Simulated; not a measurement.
C6H8N2 can be A, `NNc1ccccc1`, or B, `Cc1nccnc1C`.

Computed with an electronic-structure code on PBE0-D4/def2-TZVP structures; ΔE is electronic, products minus reactants. CCSD(T)/CBS adds triple-zeta CCSD(T) − MP2 to the extrapolated MP2 energy (def2 sets, frozen cores). DFT in def2-TZVPP. B3LYP here is the variant with VWN-RPA as its local correlation; programs differ in this. Each species was taken in one conformer, which may not be the lowest.

A:

```xyz
16

N     1.828   -0.838   -1.998
N     1.298   -1.222   -0.771
C     0.366   -0.442   -0.107
C    -0.401    0.518   -0.767
C    -1.353    1.248   -0.070
C    -1.561    1.043    1.283
C    -0.796    0.087    1.941
C     0.155   -0.647    1.261
H     1.181   -1.080   -2.739
H     1.991    0.165   -2.030
H     1.993   -1.648   -0.181
H    -0.264    0.689   -1.827
H    -1.940    1.989   -0.602
H    -2.305    1.618    1.821
H    -0.940   -0.087    3.002
H     0.747   -1.391    1.785
```

B:

```xyz
16

C    -1.067   -1.026    1.340
C     0.016   -0.256    0.658
N     1.127   -0.020    1.343
C     2.088    0.665    0.733
C     1.942    1.117   -0.565
N     0.834    0.887   -1.261
C    -0.133    0.204   -0.663
C    -1.380   -0.056   -1.442
H    -1.992   -0.445    1.397
H    -0.749   -1.283    2.349
H    -1.303   -1.946    0.797
H     2.995    0.856    1.297
H     2.731    1.676   -1.058
H    -2.256    0.372   -0.946
H    -1.567   -1.129   -1.545
H    -1.286    0.383   -2.434
```

Q: Which isomer does CCSD(T)/CBS put lower? Give the gap. (Best estimate.)

A: The calculation gave: B, by 18.8 kcal/mol.

Q: Give E(B) − E(A) in kcal/mol with HF/def2-TZVPP, B3LYP, ωB97M-V, B3LYP-D4, r2SCAN-D4, MP2/def2-TZVPP, PBE0-D4. (An estimate is asked.)

A: the program gave: HF/def2-TZVPP -19.9, B3LYP -18.0, ωB97M-V -18.2, B3LYP-D4 -18.1, r2SCAN-D4 -18.1, MP2/def2-TZVPP -20.8, PBE0-D4 -16.9. None reverses the order clearly.

Largest T1 diagnostic: 0.011.

From BLYP to BHLYP (50 % exact exchange), in def2-TZVPP and without D4, E(B) − E(A) moves by +0.8 kcal/mol. Leaving LDA and LC-ωPBE aside and taking each functional with its dispersion term where it has one, the values, not all of them listed here, spread over 2.5 kcal/mol, from B97M-V to HSE06-D4. LDA lies +3.5 kcal/mol from PBE without D4.

Wall times of runs on species here (16 atoms): LC-wPBE/def2-TZVPP single point (2 runs), 6 to 6.5 s each on 2 to 4 threads, plus one NVIDIA H100 GPU for one of the runs; B3LYP-D4/def2-TZVPP single point (2 runs), 6.5 to 12 s each on 2 to 4 threads, plus one NVIDIA H100 GPU for one of the runs; wB97M-V/def2-TZVPP single point (2 runs), 10 to 25 s each on 2 to 4 threads, plus one NVIDIA H100 GPU for one of the runs; PBE0-D4/def2-TZVP vibrational analysis, 10 min on 4 threads. They ran on AMD EPYC 7R13 or Arm Neoverse V1. The hosts and some GPUs were shared, so the times are rough. The program was a development build.
